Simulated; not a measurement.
Isolated molecules relaxed with PBE0-D4/def2-TZVP; ΔE leaves out vibrations. CCSD(T)/CBS is the MP2 limit (def2-TZVPP, def2-QZVPP) plus CCSD(T) − MP2 in def2-TZVPP, frozen cores. Functionals use def2-TZVPP. B3LYP here is the variant with VWN-RPA as its local correlation; programs differ in this. For Ga, Se outer-core shells are correlated without core-valence functions, which leaves a few kJ/mol of doubt a bond. Scalar relativity is left out up to krypton. One conformer a species, not always the lowest.

`CBOC=[Se]` + `[CH3][GaH2]` → `CB[CH2][GaH2]` + `OC=[Se]`  (formal exchange of groups at a B–O bond)

```tsv
level	ΔE (kJ/mol)	difference from CCSD(T)/CBS
B3LYP-D4	91.5	2.2
ωB97M-V	89.1	-0.2
B2PLYP	92.1	2.8
PBE0	81.9	-7.4
MP2/def2-TZVPP	88.5	-0.8
CCSD/def2-TZVPP	90.8	1.5
HF/def2-QZVPP	102.2	12.9
MP2/def2-QZVPP	88.2	-1.1
HF/CBS(def2)	102.3	13.0
CCSD/CBS(def2)	90.1	0.8
CCSD(T)/CBS	89.3	0
```

Largest T1 diagnostic among the species: 0.017.

In def2-TZVPP, CCSD(T) changes the Hartree–Fock value by −12.0 kJ/mol (the triples alone add −0.8 kJ/mol) and MP2 changes it by −13.4 kJ/mol.

CCSD(T)/CBS has its own doubt, a few kJ/mol and more with outer-core shells, so smaller differences from it don't rank the levels.

Wall-clock times of runs on species here (5 to 12 atoms): PBE0-D4/def2-TZVPP single point (4 runs), 1.6 to 3.2 s each; CCSD(T)/def2-TZVPP single point (4 runs), 17 s to 2.9 min each. They ran on 2 to 4 threads of various Arm Neoverse and Intel Xeon processors (where recorded). Some hosts were shared, so the times are rough. The program was a development build.
